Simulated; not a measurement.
Consider the cleavage of the B–Si bond: `CB[SiH2][SiH2]F` + H₂S → `CBS` + `F[SiH2][SiH3]`.

Computed with an electronic-structure code on PBE0-D4/def2-TZVP structures; ΔE is electronic, products minus reactants. CBS: MP2 limit from def2 TZ/QZ plus the TZ coupled-cluster correction, frozen cores. This one scheme is used for every species. One conformer a species, not always the lowest.

`CB[SiH2][SiH2]F`:

Z-matrix (Å, degrees):
```
C
B 1 1.551
H 1 1.094 2 113.1
H 1 1.104 2 104.6 3 -113.2
H 1 1.091 2 116.5 3 128.8
Si 2 2.011 1 123.0 3 -147.7
H 2 1.200 1 118.5 3 39.1
Si 6 2.349 2 105.0 1 -83.8
H 6 1.490 2 114.5 1 158.4
H 6 1.492 2 113.4 1 32.4
F 8 1.607 6 110.9 2 178.3
H 8 1.487 6 111.7 2 -62.0
H 8 1.488 6 110.8 2 59.2
```

H₂S:

Z-matrix (Å, degrees):
```
S
H 1 1.341
H 1 1.341 2 92.3
```

`CBS`:

Cartesian coordinates in Å:
```
C 0.848 0.018 -0.703
B -0.492 0.083 0.089
S -0.532 -0.409 1.801
H 1.086 1.010 -1.103
H 0.724 -0.626 -1.581
H 1.707 -0.339 -0.132
H -1.507 0.457 -0.420
H -1.834 -0.194 2.049
```

`F[SiH2][SiH3]`:

Cartesian coordinates in Å:
```
F 0.812 0.587 -2.034
Si -0.348 -0.022 -1.104
Si 0.331 0.011 1.137
H -1.569 0.799 -1.310
H -0.616 -1.409 -1.567
H 1.554 -0.814 1.329
H -0.769 -0.556 1.965
H 0.605 1.402 1.584
```

| species | CCSD(T)/CBS(def2) energy (Eh) |
| --- | --- |
| `CB[SiH2][SiH2]F` | -745.64685 |
| H₂S | -398.97279 |
| `CBS` | -463.66090 |
| `F[SiH2][SiH3]` | -681.00067 |

**Question.** Work out ΔE.

**Answer.** ΔE = (-463.66090) + (-681.00067) − (-745.64685) − (-398.97279) = -0.04193 Eh = -110.1 kJ/mol.

Largest T1 diagnostic among the species: 0.013.

At CCSD(T), def2-SVP lies −10.8 kJ/mol from the extrapolated value and def2-TZVPP −0.8 kJ/mol. From BLYP to BHLYP (50 % exact exchange), in def2-TZVPP and without D4, ΔE moves by −3.3 kJ/mol.

Wall times of runs on species here (3 to 13 atoms): CCSD(T)/def2-SVP single point (4 runs), 0.15 to 6.5 s each; PBE0-D4/def2-TZVPP single point (4 runs), 0.25 to 3.7 s each; PBE0-D4/def2-TZVP relaxation (4 runs), 0.6 to 54 s each; CCSD(T)/def2-TZVPP single point (4 runs), 0.3 s to 4.1 min each; PBE0-D4/def2-TZVP vibrational analysis (4 runs), 2.9 s to 3.1 min each. They ran on 2 to 4 threads of Arm Neoverse V2 (where recorded). Some hosts were shared with other jobs. The program was a development build.
